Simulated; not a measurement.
A nudged elastic band was laid between two geometries of CH3 + ClGeH3 (9 atoms, charge 0, multiplicity 2).

All numbers below come from UKS B3LYP-D4/def2-SVP.

```
movable images  : 5
climbing image  : yes
spring          : 5.0 eV/Å²
optimiser       : quadratic models (default)
start path      : through a guess of the saddle point
force threshold : 0.05 eV/Å
iteration limit : 50
end points      : relaxed
```

Image 0:

```xyz
9
Properties=species:S:1:pos:R:3
Cl 0.330 -0.092 0.104
Ge 2.277 -0.424 1.028
C -2.691 0.504 -1.210
H 2.086 -0.354 2.553
H 3.222 0.684 0.533
H 2.770 -1.814 0.591
H -2.208 0.793 -2.145
H -2.840 1.244 -0.423
H -2.946 -0.542 -1.030
```

Image 6:

```xyz
9
Properties=species:S:1:pos:R:3
Cl -0.735 0.097 -0.402
Ge 2.466 -0.456 1.110
C -2.370 0.437 -1.073
H 2.274 -0.385 2.645
H 3.444 0.648 0.639
H 2.992 -1.853 0.697
H -2.261 0.785 -2.109
H -2.848 1.213 -0.462
H -2.962 -0.486 -1.045
```

Question: Which bonds break or form, and what moves?

Answer: Bonds broken: Cl1–Ge2. Bonds formed: Cl1–C3. CH3 + ClGeH3 becomes CH3Cl + GeH3.

Question: Give the energies along the band, and the barrier.

Answer: It converged. The highest image is number 3 of 0 to 6, 74.2 kJ/mol above the first end and 28.8 kJ/mol above the last; the last end lies 45.4 kJ/mol above the first. A vibrational analysis at the climbing image gives one clearly imaginary mode, 369i cm⁻¹, and a faint second one (32i cm⁻¹) that may be numerical noise or a soft torsion: probably a first-order saddle point.

```
image  path coordinate (Å)  energy (kJ/mol)  Cl1–Ge2 (Å)  Cl1–C3 (Å)
    0                 0.00              0.0         2.18        3.35
    1                 0.46              1.7         2.18        3.06
    2                 0.92             12.3         2.19        2.69
    3                 1.38             74.2         2.54        2.05
    4                 1.84             52.8         2.98        1.81
    5                 2.30             46.7         3.28        1.80
    6                 2.76             45.4         3.58        1.80
```

Question: What is the geometry of the highest image?

Answer: 
```xyz
9
Properties=species:S:1:pos:R:3
Cl -0.251 0.032 -0.146
Ge 2.022 -0.377 0.908
C -2.103 0.390 -0.950
H 1.842 -0.309 2.442
H 2.991 0.727 0.427
H 2.534 -1.773 0.483
H -1.893 0.721 -1.971
H -2.530 1.164 -0.306
H -2.613 -0.576 -0.888
```

The band took 7 iterations and of the order of 4 core-minutes.

Run time: 2.4 min on 2 threads of Arm Neoverse V2 (shared host), peak memory 0.28 GiB.
